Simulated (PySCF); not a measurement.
C2H2Cl2, charge +1, multiplicity 2. Atoms are numbered in the order given.

```xyz
6

Cl    -0.0561     2.0990     0.0000
C      0.4625     0.5263     0.0000
C     -0.4625    -0.5263     0.0000
Cl     0.0561    -2.0990     0.0000
H      1.5472     0.3494     0.0000
H     -1.5472    -0.3494     0.0000
```
Charge +1, spin multiplicity 2.

The structure is a stationary point at r2SCAN-D4/def2-SVP. The multiplicity is an assumed one; other spin states were not compared.

Level of theory: PBE/def2-TZVPD run with PySCF.

Mulliken values depend strongly on the basis, most of all with diffuse functions as here. Atomic charges (e):

```
atom  Mulliken  meta-Löwdin  Mulliken spin
----  --------  -----------  -------------
Cl1       0.06          ___           0.25
C2        0.11          ___           0.25
C3        0.11          ___           0.25
Cl4       0.06          ___           0.25
H5        0.33          ___           0.00
H6        0.33          ___           0.00
```

Q: What belongs in the gaps? (Estimate from the structure and the level; the computed values follow.)

A: 
- Cl1, meta-Löwdin: 0.33
- C2, meta-Löwdin: -0.03
- C3, meta-Löwdin: -0.03
- Cl4, meta-Löwdin: 0.33
- H5, meta-Löwdin: 0.20
- H6, meta-Löwdin: 0.20
